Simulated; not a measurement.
Born–Oppenheimer molecular dynamics of ClGaH$_{6}$Si (9 atoms, charge 0, multiplicity 1). It starts at the highest image of a converged band. Of that band: Neighbouring images differ by up to 1.2 eV, so the band resolves the path poorly. A vibrational analysis at the climbing image gives one clearly imaginary mode, 1278i cm⁻¹: a first-order saddle point.

These are results of RKS PBE0-D4/def2-SVP, not measurements.

```
ensemble                      : NVE (velocity Verlet)
time step                     : 0.5 fs
steps asked                   : 200
starting velocities drawn for : 100 K
seed                          : 3415
```

Frames 0.5 fs apart, positions in Å, forces in eV/Å.

Velocities at 45 fs (Å/ps):

```
Ga -0.86 -5.04 -0.86
H 1.97 51.45 47.53
H -36.45 8.98 39.48
Cl 0.69 2.29 0.24
Si 2.66 3.70 -2.85
H -9.22 -2.69 -9.82
H -3.07 11.23 -0.87
H 6.26 21.07 -19.39
H 1.24 75.12 73.85
```

```xyz
9
Properties=species:S:1:pos:R:3:forces:R:3 time_fs=45 energy_less_start_eV=-1.111 T=1329
Ga -0.083 -0.322 -0.046 -0.62 -0.05 0.13
H 0.194 1.727 3.025 0.83 1.71 -0.82
H 0.697 0.998 0.013 0.67 0.13 0.00
Cl -2.037 0.326 -0.751 -0.17 -0.17 -0.15
Si -0.241 -2.530 0.886 0.25 0.11 0.19
H -0.724 -3.628 -0.003 -0.09 0.15 -0.07
H 1.005 -2.998 1.565 0.06 0.03 -0.06
H -1.228 -2.224 1.971 -0.09 -0.16 -0.03
H -0.091 1.135 3.298 -0.84 -1.74 0.80
9
Properties=species:S:1:pos:R:3:forces:R:3 time_fs=45.5 energy_less_start_eV=-1.099 T=1315
Ga -0.083 -0.324 -0.046 -0.64 -0.02 0.13
H 0.196 1.755 3.048 0.83 1.67 -0.85
H 0.680 1.003 0.032 0.71 0.15 0.00
Cl -2.037 0.327 -0.751 -0.18 -0.19 -0.16
Si -0.240 -2.528 0.884 0.22 0.01 0.03
H -0.729 -3.629 -0.008 -0.05 0.22 0.01
H 1.004 -2.993 1.565 0.10 0.00 -0.03
H -1.226 -2.213 1.961 -0.15 -0.15 0.04
H -0.091 1.171 3.336 -0.83 -1.69 0.84
9
Properties=species:S:1:pos:R:3:forces:R:3 time_fs=46 energy_less_start_eV=-1.104 T=1320
Ga -0.084 -0.327 -0.047 -0.65 0.03 0.13
H 0.200 1.787 3.068 0.63 1.24 -0.68
H 0.664 1.008 0.052 0.72 0.15 0.00
Cl -2.037 0.328 -0.751 -0.19 -0.20 -0.17
Si -0.238 -2.526 0.883 0.20 -0.09 -0.13
H -0.733 -3.630 -0.013 -0.01 0.29 0.08
H 1.003 -2.987 1.564 0.13 -0.02 -0.01
H -1.223 -2.203 1.952 -0.21 -0.14 0.11
H -0.094 1.202 3.375 -0.63 -1.26 0.66
9
Properties=species:S:1:pos:R:3:forces:R:3 time_fs=46.5 energy_less_start_eV=-1.111 T=1327
Ga -0.084 -0.329 -0.047 -0.64 0.10 0.14
H 0.206 1.821 3.087 0.31 0.59 -0.36
H 0.650 1.013 0.072 0.72 0.13 0.00
Cl -2.036 0.329 -0.751 -0.19 -0.20 -0.19
Si -0.237 -2.525 0.881 0.17 -0.17 -0.27
H -0.738 -3.630 -0.018 0.03 0.35 0.14
H 1.002 -2.982 1.563 0.17 -0.05 0.01
H -1.221 -2.193 1.942 -0.26 -0.13 0.18
H -0.098 1.231 3.417 -0.31 -0.61 0.34
9
Properties=species:S:1:pos:R:3:forces:R:3 time_fs=47 energy_less_start_eV=-1.104 T=1319
Ga -0.085 -0.332 -0.048 -0.62 0.19 0.14
H 0.212 1.857 3.106 -0.04 -0.09 0.02
H 0.638 1.019 0.092 0.71 0.09 0.00
Cl -2.036 0.330 -0.751 -0.20 -0.21 -0.20
Si -0.236 -2.523 0.880 0.15 -0.25 -0.38
H -0.743 -3.629 -0.022 0.07 0.39 0.19
H 1.001 -2.976 1.563 0.20 -0.07 0.03
H -1.219 -2.184 1.933 -0.31 -0.12 0.24
H -0.102 1.258 3.459 0.03 0.07 -0.04
9
Properties=species:S:1:pos:R:3:forces:R:3 time_fs=47.5 energy_less_start_eV=-1.081 T=1294
Ga -0.085 -0.334 -0.048 -0.59 0.30 0.15
H 0.218 1.893 3.124 -0.34 -0.65 0.37
H 0.627 1.025 0.111 0.69 0.03 -0.01
Cl -2.036 0.332 -0.751 -0.20 -0.22 -0.21
Si -0.234 -2.521 0.878 0.13 -0.32 -0.48
H -0.748 -3.627 -0.026 0.10 0.43 0.23
H 1.001 -2.971 1.562 0.22 -0.09 0.04
H -1.218 -2.175 1.925 -0.34 -0.11 0.28
H -0.107 1.285 3.501 0.34 0.63 -0.39
9
Properties=species:S:1:pos:R:3:forces:R:3 time_fs=48 energy_less_start_eV=-1.049 T=1259
Ga -0.086 -0.337 -0.049 -0.56 0.43 0.16
H 0.223 1.928 3.143 -0.56 -1.04 0.65
H 0.618 1.031 0.131 0.66 -0.05 -0.02
Cl -2.035 0.333 -0.750 -0.20 -0.23 -0.22
Si -0.233 -2.519 0.877 0.11 -0.37 -0.54
H -0.752 -3.624 -0.030 0.13 0.45 0.26
H 1.002 -2.966 1.562 0.23 -0.11 0.05
H -1.218 -2.166 1.917 -0.36 -0.10 0.31
H -0.111 1.314 3.543 0.56 1.02 -0.67
9
Properties=species:S:1:pos:R:3:forces:R:3 time_fs=48.5 energy_less_start_eV=-1.019 T=1227
Ga -0.086 -0.339 -0.049 -0.52 0.56 0.18
H 0.227 1.960 3.164 -0.69 -1.26 0.83
H 0.611 1.037 0.151 0.62 -0.13 -0.04
Cl -2.035 0.334 -0.750 -0.19 -0.23 -0.23
Si -0.231 -2.517 0.875 0.09 -0.41 -0.57
H -0.756 -3.620 -0.032 0.14 0.45 0.28
H 1.002 -2.961 1.562 0.23 -0.12 0.06
H -1.219 -2.158 1.910 -0.36 -0.10 0.33
H -0.113 1.345 3.582 0.69 1.24 -0.85
9
Properties=species:S:1:pos:R:3:forces:R:3 time_fs=49 energy_less_start_eV=-1.002 T=1208
Ga -0.087 -0.342 -0.049 -0.48 0.70 0.19
H 0.230 1.988 3.187 -0.74 -1.33 0.92
H 0.605 1.042 0.170 0.57 -0.22 -0.06
Cl -2.035 0.335 -0.750 -0.19 -0.24 -0.23
Si -0.230 -2.516 0.874 0.07 -0.43 -0.56
H -0.760 -3.615 -0.035 0.15 0.43 0.29
H 1.004 -2.956 1.562 0.22 -0.13 0.06
H -1.221 -2.149 1.904 -0.35 -0.10 0.33
H -0.114 1.379 3.620 0.74 1.31 -0.93
9
Properties=species:S:1:pos:R:3:forces:R:3 time_fs=49.5 energy_less_start_eV=-0.999 T=1205
Ga -0.087 -0.344 -0.050 -0.44 0.84 0.21
H 0.230 2.014 3.212 -0.72 -1.26 0.91
H 0.601 1.047 0.190 0.53 -0.31 -0.08
Cl -2.035 0.336 -0.750 -0.18 -0.24 -0.24
Si -0.229 -2.514 0.872 0.05 -0.43 -0.53
H -0.763 -3.609 -0.036 0.16 0.41 0.28
H 1.006 -2.952 1.562 0.21 -0.13 0.06
H -1.224 -2.141 1.899 -0.32 -0.11 0.32
H -0.113 1.416 3.655 0.71 1.24 -0.92
9
Properties=species:S:1:pos:R:3:forces:R:3 time_fs=50 energy_less_start_eV=-1.009 T=1216
Ga -0.088 -0.347 -0.050 -0.40 0.98 0.23
H 0.229 2.037 3.239 -0.61 -1.05 0.79
H 0.597 1.051 0.209 0.49 -0.40 -0.10
Cl -2.034 0.337 -0.750 -0.17 -0.24 -0.25
Si -0.227 -2.512 0.871 0.03 -0.42 -0.46
H -0.766 -3.602 -0.037 0.15 0.36 0.26
H 1.009 -2.948 1.562 0.18 -0.13 0.05
H -1.227 -2.133 1.894 -0.28 -0.12 0.29
H -0.110 1.456 3.689 0.60 1.04 -0.80
9
Properties=species:S:1:pos:R:3:forces:R:3 time_fs=50.5 energy_less_start_eV=-1.024 T=1231
Ga -0.089 -0.349 -0.051 -0.36 1.11 0.26
H 0.226 2.057 3.268 -0.41 -0.70 0.54
H 0.595 1.055 0.228 0.44 -0.48 -0.13
Cl -2.034 0.338 -0.750 -0.17 -0.25 -0.25
Si -0.226 -2.511 0.869 0.02 -0.40 -0.37
H -0.769 -3.594 -0.037 0.14 0.31 0.23
H 1.012 -2.944 1.562 0.14 -0.13 0.03
H -1.231 -2.126 1.890 -0.22 -0.14 0.25
H -0.106 1.499 3.720 0.41 0.68 -0.55
```

Of the whole run (100 fs, mean temperature of the second half 1228 K): The conserved energy stayed within 0.17 meV per atom of its start (net change -0.13 meV per atom), so the integration is sound. The kinetic energy rose, since the run started high on the potential surface and went downhill. It ends in pieces (ClGaH4Si + H2), so much of that is their flight and rotation, not heat. A run of 0.1 ps of so small a system gives no equilibrium averages. The orbitals stay closed-shell, which can raise the energy where a bond breaks towards radicals; this wasn't checked here.

The run took 6.4 min on 2 threads of Intel(R) Xeon(R) Platinum 8375C CPU @ 2.90GHz (Ice Lake), with other jobs on the host, peak memory 0.25 GiB.
